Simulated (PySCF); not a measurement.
CH8FNSi2. Atoms are numbered in the order given.

```xyz
13

C      1.9873     0.6430    -1.5505
Si     0.6807    -0.6364    -1.0652
Si    -0.3878     0.0467     0.9034
N     -1.1923     1.5304     0.5632
F     -1.4002    -1.1540     1.3887
H      2.4521     0.3949    -2.5175
H      1.5270     1.6404    -1.6292
H      2.7830     0.6961    -0.7905
H      1.2972    -1.9870    -0.8997
H     -0.3568    -0.7375    -2.1402
H      0.5150     0.3024     2.0598
H     -1.5212     2.1363     1.3098
H     -1.7729     1.6264    -0.2647
```

Geometry: B3LYP-D3(BJ)/def2-SVP. The structure was generated by enumeration; whether it is a known compound was not checked. One conformer was computed; it need not be the lowest.

Level of theory: B3LYP/def2-TZVP in PySCF.

ESP charges are fitted to the potential on shells at 1.4 to 2.0 van der Waals radii. Atomic charges (e):

```
atom         IAO  Löwdin  meta-Löwdin  ESP fit
----  ----------  ------  -----------  -------
C1    (withheld)   -0.47        -0.57    -0.54
Si2         0.47    0.18         0.37     0.30
Si3         1.05    0.01         0.92     0.68
N4    (withheld)   -0.26        -0.72    -1.03
F5         -0.56   -0.04        -0.53    -0.34
H6    (withheld)    0.13         0.12     0.16
H7    (withheld)    0.13         0.13     0.14
H8    (withheld)    0.13         0.12     0.14
H9         -0.12   -0.03        -0.09    -0.11
H10        -0.13   -0.03        -0.10    -0.09
H11   (withheld)   -0.05        -0.13    -0.11
H12         0.27    0.16         0.24     0.41
H13         0.27    0.16         0.24     0.39
```

**Question.** What belongs in the gaps? (Estimate from the structure and the level; the computed values follow.)

**Answer.** 
- C1, IAO: -0.70
- N4, IAO: -0.85
- H6, IAO: 0.15
- H7, IAO: 0.15
- H8, IAO: 0.15
- H11, IAO: -0.16

Computed Mayer and Wiberg (Löwdin basis) orders of the bonds:
| bond | Mayer | Wiberg |
|---|---|---|
| C1–Si2 | 0.96 | 1.25 |
| Si2–Si3 | 0.94 | 1.04 |
| Si3–N4 | 1.15 | 1.57 |
| Si3–F5 | 1.03 | 1.65 |
| C1–H6 | 0.95 | 0.91 |
| C1–H7 | 0.95 | 0.91 |
| C1–H8 | 0.95 | 0.91 |
| Si2–H9 | 0.95 | 0.93 |
| Si2–H10 | 0.94 | 0.92 |
| Si3–H11 | 0.92 | 0.91 |
| N4–H12 | 0.92 | 0.95 |
| N4–H13 | 0.92 | 0.95 |
